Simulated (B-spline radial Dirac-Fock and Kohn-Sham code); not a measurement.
Method: multi-electron Dirac-Fock with separately optimised hole states, Breit and Lamb-shift corrections added in first order. Computed with a radial B-spline solver. Free atoms and ions in their tabulated ground configurations, energies from the vacuum level.

Question: Order these levels by binding energy, lowest first.
A. Xe³⁺ 3d3/2
B. Hg 4p1/2
C. Cf⁴⁺ 4d5/2
D. Cs⁴⁺ 3p1/2
E. Bk⁴⁺ 4p3/2
F. Co⁴⁺ 2s

Answer: B (693.4 eV), A (725.3 eV), C (992.3 eV), F (1013.0 eV), D (1122.1 eV), E (1309.5 eV).
